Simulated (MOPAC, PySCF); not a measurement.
[Zn(OH)(N(CH3)2)], neutral singlet in the gas phase. 

Cartesian coordinates (Å):
```xyz
12

Zn     0.0567    -0.1235    -0.0659
O      0.4903     1.3231    -1.0114
H      0.6569     1.1012    -1.9472
N     -0.4192    -1.3973     1.1447
C      0.5666    -2.3074     1.6924
C     -1.7641    -1.9368     1.1651
H      0.3244    -2.5666     2.7547
H      0.6441    -3.2845     1.1432
H      1.5789    -1.8500     1.6963
H     -1.8883    -2.8819     0.5703
H     -2.0793    -2.1845     2.2108
H     -2.4993    -1.2017     0.7737
```
Charge 0, multiplicity 1.

All levels are single points at this geometry (BP86-D3(BJ)/def2-SVP); Pople sets use spherical d functions. Orbital energies aren't observables, and empty levels follow the basis.

HF/STO-3G in PySCF gives HOMO (eV) = -4.61.

Question: Estimate the HOMO (eV) from each of these levels: B3LYP-D3(BJ)/def2-TZVP in PySCF; PBE-D3(BJ)/def2-TZVP in PySCF; TPSSh-D3(BJ)/def2-TZVP in PySCF; B3LYP/6-311+G** (LANL2DZ on Zn) in PySCF; B3LYP/LANL2DZ in PySCF; BP86/6-31G* (LANL2DZ on Zn) in PySCF; M06-2X/6-31G* (LANL2DZ on Zn) in PySCF; SVWN5/6-31G* (LANL2DZ on Zn) in PySCF; HF/3-21G in PySCF; AM1 in MOPAC; PM3 in MOPAC; PM6 in MOPAC.

Answer: 
| level | HOMO (eV) |
|---|---|
| B3LYP-D3(BJ)/def2-TZVP in PySCF | -5.77 |
| PBE-D3(BJ)/def2-TZVP in PySCF | -4.72 |
| TPSSh-D3(BJ)/def2-TZVP in PySCF | -5.26 |
| B3LYP/6-311+G** (LANL2DZ on Zn) in PySCF | -5.68 |
| B3LYP/LANL2DZ in PySCF | -5.35 |
| BP86/6-31G* (LANL2DZ on Zn) in PySCF | -4.41 |
| M06-2X/6-31G* (LANL2DZ on Zn) in PySCF | -6.91 |
| SVWN5/6-31G* (LANL2DZ on Zn) in PySCF | -4.42 |
| HF/3-21G in PySCF | -8.60 |
| AM1 in MOPAC | -8.82 |
| PM3 in MOPAC | -8.77 |
| PM6 in MOPAC | -8.30 |
